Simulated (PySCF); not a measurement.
Cartesian coordinates in Å; atom numbers follow the order of the lines, from 1:
```xyz
15

Ta    0.005    0.004   -1.170
C    -0.795   -0.922    0.911
C    -1.116    0.459    0.934
C     0.098    1.190    0.959
C     1.169    0.262    0.952
C     0.617   -1.043    0.923
H    -1.507   -1.742    0.839
H    -2.117    0.882    0.895
H     0.190    2.273    0.955
H     2.227    0.510    0.939
H     1.180   -1.973    0.868
Br    2.390    0.007   -1.988
Br    0.004    2.387   -1.993
Br   -2.381    0.006   -1.987
Br    0.004   -2.376   -1.995
```

Geometry: PBE0-D3(BJ)/def2-SVP; GIAO shifts from PySCF 2.14, gas phase, scalar relativity only through the core potential, averaged over equivalent atoms.

At KT2/pcSseg-1 (def2-TZVP on Ta) (314 basis functions):
```json
{"atoms": "C2/C3/C4/C5/C6", "δ (ppm)": "114.2"}
{"atoms": "H7/H8/H9/H10/H11", "δ (ppm)": "6.79"}
{"atoms": "Br12/Br13/Br14/Br15", "δ (ppm)": "1572.9"}
```

Shifts are taken against calculated references (same method and geometry level): TMS for ¹³C (σ = 183.22 ppm) and ¹H (σ = 31.18 ppm); ⁷⁹Br (σ = 2576.58 ppm) against HBr.

Predict the values at PBE0/pcSseg-1 (def2-TZVP on Ta) on the same geometry.

Results:


| atoms | δ at PBE0/pcSseg-1 (def2-TZVP on Ta) | change |
| --- | --- | --- |
| C2/C3/C4/C5/C6 | 123.7 | +9.5 |
| H7/H8/H9/H10/H11 | 7.00 | +0.21 |
| Br12/Br13/Br14/Br15 | 1399.1 | -173.8 |

Shifts are taken against calculated references (same method and geometry level): ¹³C (σ = 184.41 ppm), ¹H (σ = 31.27 ppm) vs TMS; ⁷⁹Br (σ = 2584.45 ppm) against HBr.

The largest change is at Br12/Br13/Br14/Br15 (bromine bonded to Ta). Cost: 314 basis functions.

Ta is described by an effective core potential, so it has no shielding of its own here; spin–orbit effects on the atoms bonded to it, which can be large, are absent, and the values of these neighbours are rough. Relativistic effects, spin–orbit coupling among them, are left out; they matter for Br and for the light atoms bonded to it. The averaged Br atoms aren't alike in the static structure (σ from 926 to 1081 ppm); the average presumes fast exchange among these sites.

Wall time of the runs with 15 atoms in the input: KT2/pcSseg-1 Ta:def2-TZVP NMR shielding, 53 s; PBE0/pcSseg-1 Ta:def2-TZVP NMR shielding, 57 s. They ran on 2 threads of AMD EPYC 9R45. The times give a sense of scale, and aren't a controlled comparison. The hosts were shared with other jobs, which can slow a run.
